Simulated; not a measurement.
A set of 12 reactions (ligand exchange), with CCSD(T)/CBS values in kJ/mol:

```
                                                                      reaction      ΔE
                `C[SiH](F)[ZnH]` + `O[SiH2]F` → `F[SiH2][O][ZnH]` + `C[SiH2]F`   -85.0
                    `C[CH2][Al]([OH])[F]` + H₂Te → `[OH][Al]([F])[TeH]` + `CC`  -122.6
                                   `CBB([SiH3])Cl` + NH₃ → `CBN` + `[SiH3]BCl`  -144.2
                            `[AlH2][SiH2]Cl` + `BCO` → `BCO[SiH2][AlH2]` + HCl    19.2
                          `CB([SeH])[SeH]` + H₂Se → `[SeH]B([SeH])[SeH]` + CH₄   -57.9
`C[SiH2][SiH2]Cl` + `C[NH][GeH2][Cl]` → `C[N]([SiH2]Cl)[GeH2][Cl]` + `C[SiH3]`   -72.0
               `C[SiH2]C[AsH2]` + `CN[SiH3]` → `CN([SiH3])[AsH2]` + `C[SiH2]C`     0.1
               `[NH2][SnH2][CH2][SiH3]` + NH₃ → `[NH2][SnH2][NH2]` + `C[SiH3]`    -4.9
                                  `C[Se]CO` + `[AsH3]` → `C[Se][AsH2]` + CH₃OH   -57.1
                           `N[SiH2][SiH](O)F` + H–F → `O[SiH](F)[SiH2]F` + NH₃   -77.9
                        `C[SiH2]BS` + `[AlH2][SH]` → `[AlH2][S]BS` + `C[SiH3]`   -69.5
                     `CC(=S)[SiH2]O` + `[SiH3]CS` → `O[SiH2]SC[SiH3]` + `CC=S`   -53.0
```

Program: an electronic-structure code. Geometries: PBE0-D4/def2-TZVP. ΔE: electronic, gas phase. CCSD(T)/CBS adds triple-zeta CCSD(T) − MP2 to the extrapolated MP2 energy (def2 sets, frozen cores). This one scheme is used for every species. DFT in def2-TZVPP. B3LYP here is the variant with VWN-RPA as its local correlation; programs differ in this. def2 core potentials past Kr. For As, Ge, Se, Sn, Te outer-core shells are correlated without core-valence functions, which leaves a few kJ/mol of doubt a bond. Scalar relativity is left out up to krypton. Each species was taken in one conformer, which may not be the lowest. Close contacts that the SMILES don't draw, and that count in the energies: O···B 1.68 Å in `BCO`.

**Question.** Give the mean, mean absolute and largest difference (level minus CCSD(T)/CBS, kJ/mol) for: PBE-D4, PBE0-D4, B3LYP-D4, ωB97X-V, B2PLYP, r2SCAN, CCSD/def2-TZVPP, CCSD(T)/def2-TZVPP, HF/def2-QZVPP, MP2/def2-QZVPP, SCS-MP2/def2-QZVPP, HF/CBS(def2), MP2/CBS(def2), CCSD/CBS(def2). (Best estimate.)

**Answer.** Computed: 
| level | mean | mean absolute | largest |
| --- | --- | --- | --- |
| PBE-D4 | 6.9 | 7.2 | 25.4 |
| PBE0-D4 | 4.7 | 5.0 | 19.5 |
| B3LYP-D4 | -0.1 | 4.2 | 8.5 |
| ωB97X-V | 1.4 | 3.4 | 7.0 |
| B2PLYP | -1.8 | 3.3 | -9.3 |
| r2SCAN | 1.6 | 3.7 | 10.2 |
| CCSD/def2-TZVPP | -0.3 | 3.2 | -5.6 |
| CCSD(T)/def2-TZVPP | 0.4 | 2.1 | 5.3 |
| HF/def2-QZVPP | -9.2 | 11.8 | -28.7 |
| MP2/def2-QZVPP | -3.5 | 4.9 | -10.2 |
| SCS-MP2/def2-QZVPP | -4.3 | 4.3 | -11.1 |
| HF/CBS(def2) | -9.3 | 12.0 | -28.9 |
| MP2/CBS(def2) | -3.3 | 5.0 | -9.9 |
| CCSD/CBS(def2) | -0.7 | 1.9 | -4.8 |

The largest T1 diagnostic in the set is 0.016, for `CC=S` (customary mark 0.02).

CCSD(T)/CBS is a level of theory with its own doubt, and the functionals carry their triple-zeta basis error, so these figures describe this set and don't rank the functionals.

Wall times of runs on species here (2 to 13 atoms): PBE-D4/def2-TZVPP single point (44 runs), 0.2 to 6.5 s each on 2 to 4 threads, plus one NVIDIA H100 GPU for one of the runs; B3LYP-D4/def2-TZVPP single point (44 runs), 0.25 to 14 s each on 2 to 4 threads, plus one NVIDIA H100 GPU for one of the runs; wB97X-V/def2-TZVPP single point (44 runs), 0.4 to 19 s each on 2 to 4 threads, plus one NVIDIA H100 GPU for one of the runs; MP2/def2-QZVPP single point (29 runs), 3.2 to 57 s each on 2 to 4 threads, plus one NVIDIA H100 GPU for 2 of the runs; PBE0-D4/def2-TZVP relaxation (44 runs), 0.65 s to 3.1 min each on 2 to 4 threads, plus one NVIDIA H100 GPU for 2 of the runs; PBE0-D4/def2-TZVP vibrational analysis (33 runs), 1.2 s to 7.8 min each on 2 to 4 threads. They ran on various AMD EPYC, Arm Neoverse and Intel Xeon processors (where recorded). Some hosts and some GPUs were shared, so the times are rough. The program was a development build.
